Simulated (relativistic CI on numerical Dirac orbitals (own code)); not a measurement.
# Inner-shell lines of As12+

Computed by Dirac-Coulomb-Breit CI, separate exchange-only KLI orbitals for each configuration, model QED (radiative potential, 1s self-energy scaled to tabulated hydrogen-like ionisation energies), unscaled Slater integrals (own radial code, finite nucleus).

Configurations in the expansion (outside the closed core 2s2 2p6 3s2 3p6): 1s2.3d3, 1s.3d3.4p. Levels of other configurations are missing.

The table holds the strongest lines. The upper levels have an inner-shell vacancy. Auger decay, open to those above the ionisation limit, is not computed, and radiative decays to configurations outside the model are missing too. Absolute energies can be off by a few tenths of a per cent, and with unscaled integrals term splittings come out 10 to 25 % too wide, so close lines can change order. LS names give the leading component, which can be well under half, for lower levels too. Brackets number the levels in order of energy.

```
 E (eV)                     Upper                 Lower   A (s⁻¹)  gA (s⁻¹)
12032.8  1s.3d3.4p 2H°_11/2 [103]  1s2.3d3 2H_11/2 [13]  1.25e+13  1.50e+14
12033.8    1s.3d3.4p 4P°_5/2 [90]    1s2.3d3 4P_5/2 [9]  1.71e+13  1.02e+14
12034.2   1s.3d3.4p 4G°_11/2 [51]    1s2.3d3 4F_9/2 [4]  1.85e+13  2.21e+14
12034.3   1s.3d3.4p 2F°_7/2 [191]   1s2.3d3 2F_7/2 [16]  1.56e+13  1.25e+14
12034.6    1s.3d3.4p 4D°_7/2 [56]    1s2.3d3 4F_9/2 [4]  1.80e+13  1.44e+14
12034.8    1s.3d3.4p 4D°_5/2 [97]    1s2.3d3 4P_3/2 [5]  2.21e+13  1.33e+14
12034.9  1s.3d3.4p 2I°_11/2 [143]   1s2.3d3 2H_9/2 [12]  8.67e+12  1.04e+14
12035.3    1s.3d3.4p 4G°_7/2 [53]    1s2.3d3 4F_5/2 [2]  1.55e+13  1.24e+14
12035.3   1s.3d3.4p 2H°_9/2 [156]   1s2.3d3 2H_9/2 [12]  1.51e+13  1.51e+14
12035.4   1s.3d3.4p 2H°_9/2 [119]    1s2.3d3 2G_9/2 [8]  9.65e+12  9.65e+13
12035.4    1s.3d3.4p 4G°_9/2 [57]    1s2.3d3 4F_7/2 [3]  2.10e+13  2.10e+14
12035.4   1s.3d3.4p 4G°_11/2 [61]    1s2.3d3 4F_9/2 [4]  1.96e+13  2.36e+14
12035.6   1s.3d3.4p 2F°_5/2 [118]    1s2.3d3 2G_7/2 [7]  1.68e+13  1.01e+14
12035.6   1s.3d3.4p 2G°_9/2 [123]    1s2.3d3 2G_9/2 [8]  1.03e+13  1.03e+14
12035.6   1s.3d3.4p 2H°_9/2 [119]    1s2.3d3 2G_7/2 [7]  1.08e+13  1.08e+14
12035.7   1s.3d3.4p 2F°_7/2 [173]   1s2.3d3 2D_5/2 [14]  1.52e+13  1.22e+14
12035.8  1s.3d3.4p 4G°_11/2 [163]  1s2.3d3 2H_11/2 [13]  9.22e+12  1.11e+14
12036.0  1s.3d3.4p 2I°_13/2 [166]  1s2.3d3 2H_11/2 [13]  3.49e+13  4.89e+14
12036.0   1s.3d3.4p 2F°_5/2 [179]   1s2.3d3 2P_3/2 [15]  1.73e+13  1.04e+14
12036.1  1s.3d3.4p 2H°_11/2 [132]    1s2.3d3 2G_9/2 [8]  1.84e+13  2.21e+14
12036.1   1s.3d3.4p 2G°_9/2 [202]   1s2.3d3 2F_7/2 [16]  1.82e+13  1.82e+14
12036.3    1s.3d3.4p 4F°_9/2 [68]    1s2.3d3 4F_9/2 [4]  2.65e+13  2.65e+14
12036.3   1s.3d3.4p 2D°_5/2 [204]   1s2.3d3 2F_7/2 [16]  2.28e+13  1.37e+14
12036.4  1s.3d3.4p 2I°_11/2 [172]   1s2.3d3 2H_9/2 [12]  2.49e+13  2.99e+14
12036.5   1s.3d3.4p 2F°_7/2 [224]   1s2.3d3 2D_5/2 [18]  2.23e+13  1.79e+14
12036.5   1s.3d3.4p 2H°_9/2 [136]    1s2.3d3 2G_7/2 [7]  1.01e+13  1.01e+14
12036.6   1s.3d3.4p 2G°_9/2 [174]  1s2.3d3 2H_11/2 [13]  2.86e+13  2.86e+14
12036.6   1s.3d3.4p 2D°_3/2 [206]   1s2.3d3 2F_5/2 [17]  3.42e+13  1.37e+14
12036.7   1s.3d3.4p 4D°_7/2 [150]    1s2.3d3 4P_5/2 [9]  1.65e+13  1.32e+14
12036.8   1s.3d3.4p 2G°_9/2 [205]   1s2.3d3 2F_7/2 [16]  1.84e+13  1.84e+14
12036.9   1s.3d3.4p 2F°_7/2 [178]   1s2.3d3 2H_9/2 [12]  1.33e+13  1.06e+14
12036.9   1s.3d3.4p 2F°_7/2 [207]   1s2.3d3 2F_7/2 [16]  1.34e+13  1.07e+14
12037.0   1s.3d3.4p 2G°_7/2 [209]   1s2.3d3 2F_5/2 [17]  2.32e+13  1.85e+14
12037.1   1s.3d3.4p 2F°_7/2 [227]   1s2.3d3 2D_5/2 [18]  1.66e+13  1.33e+14
12037.4   1s.3d3.4p 2F°_5/2 [229]   1s2.3d3 2D_3/2 [19]  2.64e+13  1.58e+14
```

Time and hardware: the calculation behind this needed 0.31 s on one thread (processor not recorded).
